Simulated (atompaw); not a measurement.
Cutoff test, promethium (Pm), PAW (atompaw)

promethium (Pm), PAW, made with atompaw 4.2.0.5 (LDA (PW92), scalar-relativistic). Core [Kr] 4d10, reference 4f5 5s2 5p6 5d0 6s2 6p0. Waves: 5s (bound): rc 2.20 bohr; 6s (bound): rc 2.10 bohr; 5p (bound): rc 2.30 bohr; 6p (bound, empty): rc 3.00 bohr; 5d (bound, empty): rc 3.00 bohr; 5d channel at 0.4 Ry: rc 3.00 bohr; 4f (bound): rc 1.80 bohr; 4f channel at 0.4 Ry: rc 1.80 bohr. Local part: ultrasoft scheme with l = 4 at 1 Ry, radius 2.85 bohr. Core correction: smooth core density matched at 2.40 bohr. Augmentation charge: besselshape compensation charge, radius 2.25 bohr; PAW radius 3.00 bohr; waves and projectors: custom polynom2 7 10 vanderbiltortho.

The pseudo-atom Hamiltonian at the reference potential is diagonalised in spherical Bessel functions j_l(qr) that vanish at 20 bohr, with q² up to the cutoff. All-electron valence levels (Ry): 5s -3.0863, 6s -0.2704, 5p -1.6725, 6p -0.0931, 5d -0.1432, 4f -0.1725.

**Question.** How do the lowest levels (Ry) of each channel move with the cutoff, and are there ghosts?

**Answer.**

```tsv
cutoff (Ry)	s #1	s #2	p #1	p #2	d #1	d #2	f #1	f #2	Σ f·Δε (mRy)
8	-3.0834	-0.2697	-1.6567	-0.0923	-0.1332	0.0485	0.0929	0.1983	1428.4
21	-3.0863	-0.2703	-1.6723	-0.0930	-0.1427	0.0474	-0.1514	0.0931	106.7
50	-3.0863	-0.2704	-1.6725	-0.0930	-0.1432	0.0473	-0.1700	0.0931	12.1
90	-3.0863	-0.2704	-1.6725	-0.0930	-0.1432	0.0473	-0.1708	0.0931	8.1
180	-3.0863	-0.2704	-1.6725	-0.0930	-0.1432	0.0473	-0.1719	0.0931	2.4
350	-3.0863	-0.2704	-1.6725	-0.0930	-0.1432	0.0473	-0.1724	0.0931	0.1
400	-3.0863	-0.2704	-1.6725	-0.0930	-0.1432	0.0473	-0.1724	0.0931	0.0
```

Result: no extra level below or beside the all-electron valence levels (s, p, d, f tested); 10 mRy is reached at 70 Ry and 1 mRy at 260 Ry.

The atompaw run behind this took 15 s on one thread (processor not recorded).
